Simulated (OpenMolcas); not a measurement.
**Pa4+: moving the ligands**

Pa4+ with 6 ligands (chloride) in trigonal prismatic coordination (D3h) at 2.66 Å, a polar angle of 52.5° against the regular 49.1°. A charge of +0.333 e stands 2.8 Å behind each ligand. Ligand basis ANO-RCC-VDZP.

```yaml
Program: OpenMolcas 26.06
Method: CASSCF
Basis: ANO-RCC-VDZP [8s7p5d3f1g]
Scalar_Hamiltonian: DKH2, point nucleus
Active_space: 1 electron in 7 orbitals (5f)
State_averaging: 2S+1 = 2 odd, 7 roots
Spin-orbit_coupling: RASSI with atomic mean-field integrals over the reference wave functions
```

Runs around this geometry, states (labels of D3, the rotations of D3h). Energies in cm-1 above the lowest state or level, χT in cm3 K/mol.

```csv
R (Å),Ground state,First state of that spin,First gap with spin-orbit (degeneracies),Width of lowest J,χT at 300 K
2.56,2A1,2A2 847.2,"1410 (2, 2)",1837,0.525
2.66,2A1,2A2 507.7,"1111 (2, 2)",1522,0.563
2.78,2A1,2A2 270.2,"874.2 (2, 2)",1247,0.597
```

Taking the width of the lowest J multiplet as R^-n, n = -ln(1247 / 1837) / ln(2.78 / 2.56) = 4.7 between the shortest and longest distance.

No measured value stands beside these numbers; the geometry was imposed, not optimised, and the real ion may take another.

Cost: 3 timed runs behind this (inputs of 7 atoms) took 2.1 to 2.5 min of wall time each, on one thread of Arm Neoverse V1 or Arm Neoverse V2. Launch command: `OMP_NUM_THREADS=1 MOLCAS_MEM=2457 MOLCAS_PROJECT=a pymolcas a.inp > a.log`. The hosts were shared with other jobs, which can slow a run.
